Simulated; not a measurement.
The francium ion Fr36+, 51 electrons, occupied as [Kr] 4d10 4f5.

Calculated with a radial shooting solver on a logarithmic mesh with Libxc functionals: scalar-relativistic Kohn-Sham, PBEsol, spin-polarised, spherical densities, finite nucleus; open shells are filled with parallel spins first (spin-orbit coupling, left out, can overturn this in heavy ions); Fermi nuclear charge, rms radius 5.6951 fm.

Energy parts (eV):
total: -640249.13
kinetic: 739157.97
electron-nucleus: -1536946.68
Hartree: 167515.66
exchange-correlation: -9976.09

Orbitals (lengths in bohr, moments of r in powers of bohr):
| orbital | occ. | eigenvalue (eV) | <1/r> |
|---|---|---|---|
| 1s up | 1 | -102647.0 | 111.3 |
| 1s down | 1 | -102647.0 | 111.3 |
| 2s up | 1 | -19898.75 | 26.20 |
| 2s down | 1 | -19898.41 | 26.20 |
| 2p up | 3 | -17042.60 | 22.50 |
| 2p down | 3 | -17042.32 | 22.50 |
| 3s up | 1 | -5928.727 | 9.726 |
| 3s down | 1 | -5921.368 | 9.737 |
| 3p up | 3 | -5121.759 | 8.674 |
| 3p down | 3 | -5114.135 | 8.683 |
| 3d up | 5 | -4363.424 | 8.093 |
| 3d down | 5 | -4357.531 | 8.102 |
| 4s up | 1 | -2358.931 | 4.427 |
| 4s down | 1 | -2348.665 | 4.418 |
| 4p up | 3 | -2078.927 | 4.001 |
| 4p down | 3 | -2069.313 | 3.992 |
| 4d up | 5 | -1784.867 | 3.691 |
| 4d down | 5 | -1775.288 | 3.681 |
| 4f up | 5 | -1485.564 | 3.425 |
| 4f down | 0 | -1474.403 | 3.417 |

The highest occupied level is 4f up at -1485.6 eV. The density falls to 0.001 e/bohr^3 at r = 1.05 bohr. Summed over all electrons, <r^2> = 3.771 bohr^2, which gives a Langevin (diamagnetic) susceptibility term of -2.99 x 10^-6 cm^3/mol. The electron density at the nucleus is 4.448e+06 e/bohr^3 (large components only). For comparison, the ionisation energy in NIST's Atomic Spectra Database is 1530 eV (theoretical). In exact Kohn-Sham theory the highest level is minus the ionisation energy, but local and semilocal functionals leave it too shallow, through self-interaction and a potential that decays too fast; potentials with the right tail come closer.

Timing: the calculation behind this took 0.21 s of wall time on one thread (processor not recorded).
